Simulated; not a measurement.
Values are calculated unless marked as measured or tabulated.
All-electron atom: Lv I in [Rn] 5f14 6d10 7s2 7p4 (a chosen configuration; the ground configuration is not known).

Code: a radial shooting solver on a logarithmic mesh with Libxc functionals. Model: non-relativistic Kohn-Sham, SCAN, spin-polarised, spherical densities, point nucleus; open shells are filled with parallel spins first (spin-orbit coupling, left out, can overturn this in heavy ions); meta-GGA in the generalised Kohn-Sham scheme; relativity is left out, which matters for an element this heavy.

Energy parts (eV):
part                       energy
total                 -1210752.70
kinetic                1210564.62
electron-nucleus      -2866143.97
Hartree                 462137.85
exchange-correlation    -17311.21

Orbitals (lengths in bohr, moments of r in powers of bohr; <r^-3> diverges for s and p1/2; r(90%) holds 90 % of the orbital's charge):
| orbital | occ. | eigenvalue (eV) | <r^-3> | <r^2> | <r> | r(90%) |
|---|---|---|---|---|---|---|
| 1s up | 1 | -162690.8 | - | 0.0002262 | 0.01302 | 0.0231 |
| 1s down | 1 | -162690.8 | - | 0.0002262 | 0.01302 | 0.0231 |
| 2s up | 1 | -29624.79 | - | 0.003414 | 0.05400 | 0.0826 |
| 2s down | 1 | -29624.78 | - | 0.003414 | 0.05400 | 0.0826 |
| 2p up | 3 | -28871.98 | 57980 | 0.002493 | 0.04543 | 0.0731 |
| 2p down | 3 | -28871.97 | 57980 | 0.002493 | 0.04543 | 0.0731 |
| 3s up | 1 | -8108.263 | - | 0.01987 | 0.1321 | 0.192 |
| 3s down | 1 | -8108.239 | - | 0.01987 | 0.1321 | 0.192 |
| 3p up | 3 | -7718.182 | 13760 | 0.01794 | 0.1247 | 0.185 |
| 3p down | 3 | -7718.153 | 13760 | 0.01794 | 0.1247 | 0.185 |
| 3d up | 5 | -6989.595 | 2562 | 0.01332 | 0.1072 | 0.164 |
| 3d down | 5 | -6989.571 | 2562 | 0.01332 | 0.1072 | 0.164 |
| 4s up | 1 | -2359.221 | - | 0.08241 | 0.2708 | 0.384 |
| 4s down | 1 | -2359.209 | - | 0.08241 | 0.2708 | 0.384 |
| 4p up | 3 | -2163.873 | 3971 | 0.08103 | 0.2676 | 0.383 |
| 4p down | 3 | -2163.856 | 3971 | 0.08103 | 0.2676 | 0.383 |
| 4d up | 5 | -1797.521 | 698.6 | 0.07652 | 0.2586 | 0.378 |
| 4d down | 5 | -1797.501 | 698.6 | 0.07652 | 0.2586 | 0.378 |
| 4f up | 7 | -1283.811 | 200.8 | 0.06427 | 0.2368 | 0.357 |
| 4f down | 7 | -1283.789 | 200.8 | 0.06427 | 0.2368 | 0.357 |
| 5s up | 1 | -615.0323 | - | 0.3060 | 0.5239 | 0.733 |
| 5s down | 1 | -615.0234 | - | 0.3060 | 0.5240 | 0.733 |
| 5p up | 3 | -527.1359 | 1145 | 0.3198 | 0.5346 | 0.753 |
| 5p down | 3 | -527.1228 | 1145 | 0.3198 | 0.5346 | 0.753 |
| 5d up | 5 | -366.9945 | 183.7 | 0.3527 | 0.5590 | 0.800 |
| 5d down | 5 | -366.9725 | 183.7 | 0.3527 | 0.5590 | 0.800 |
| 5f up | 7 | -159.7640 | 42.33 | 0.4374 | 0.6165 | 0.914 |
| 5f down | 7 | -159.7158 | 42.34 | 0.4373 | 0.6165 | 0.914 |
| 6s up | 1 | -116.6692 | - | 1.258 | 1.065 | 1.49 |
| 6s down | 1 | -116.6714 | - | 1.259 | 1.065 | 1.49 |
| 6p up | 3 | -85.5400 | 247.3 | 1.441 | 1.137 | 1.60 |
| 6p down | 3 | -85.5394 | 247.0 | 1.440 | 1.137 | 1.60 |
| 6d up | 5 | -34.5356 | 29.72 | 2.117 | 1.367 | 1.99 |
| 6d down | 5 | -34.4079 | 29.91 | 2.094 | 1.361 | 1.98 |
| 7s up | 1 | -12.8145 | - | 7.607 | 2.604 | 3.76 |
| 7s down | 1 | -11.3499 | - | 7.444 | 2.573 | 3.72 |
| 7p up | 3 | -6.2032 | 25.66 | 10.90 | 3.103 | 4.55 |
| 7p down | 1 | -4.8189 | 24.94 | 11.55 | 3.179 | 4.72 |

The highest occupied level is 7p down at -4.819 eV. The electron density at the nucleus is 1.135e+06 e/bohr^3.

Timing: the run behind this needed 0.95 s on one thread (processor not recorded).
